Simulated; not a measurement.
Program: an electronic-structure code. Geometries: PBE0-D4/def2-TZVP. ΔE: electronic, gas phase. CCSD(T)/CBS is the MP2 limit (def2-TZVPP, def2-QZVPP) plus CCSD(T) − MP2 in def2-TZVPP, frozen cores. This one scheme is used for every species. DFT in def2-TZVPP. B3LYP here is the variant with VWN-RPA as its local correlation; programs differ in this. Each species was taken in one conformer, which may not be the lowest.

`COB(S)Cl` + H₂S → `SB(S)Cl` + CH₃OH  (ligand exchange at a B–O bond)

```json
{"level": "ωB97M-V", "ΔE (kJ/mol)": "67.9"}
{"level": "PBE0", "ΔE (kJ/mol)": "57.4"}
{"level": "B3LYP", "ΔE (kJ/mol)": "67.6"}
{"level": "CCSD/CBS(def2)", "ΔE (kJ/mol)": "65.9"}
```

(1) What does CCSD(T)/CBS give? (An estimate is asked.)

Largest T1 diagnostic among the species: 0.013.

Results:

(1) The program gave: +63.4 kJ/mol. The listed levels differ from it by 4.5, -6.0, 4.2, 2.5 kJ/mol.

In def2-TZVPP, CCSD(T) changes the Hartree–Fock value by −12.2 kJ/mol (the triples alone add −2.5 kJ/mol) and MP2 changes it by −17.4 kJ/mol.

CCSD(T)/CBS has its own doubt, a few kJ/mol and more with outer-core shells, so smaller differences from it don't rank the levels.

Wall-clock times of runs on species here (3 to 9 atoms): PBE0-D4/def2-TZVPP single point (4 runs), 0.25 to 3.4 s each; PBE0-D4/def2-TZVP vibrational analysis (3 runs), 2.9 to 47 s each. They ran on 2 to 4 threads of AMD EPYC 7R13 or Arm Neoverse V1 (where recorded). Some hosts were shared with other jobs. The program was a development build.
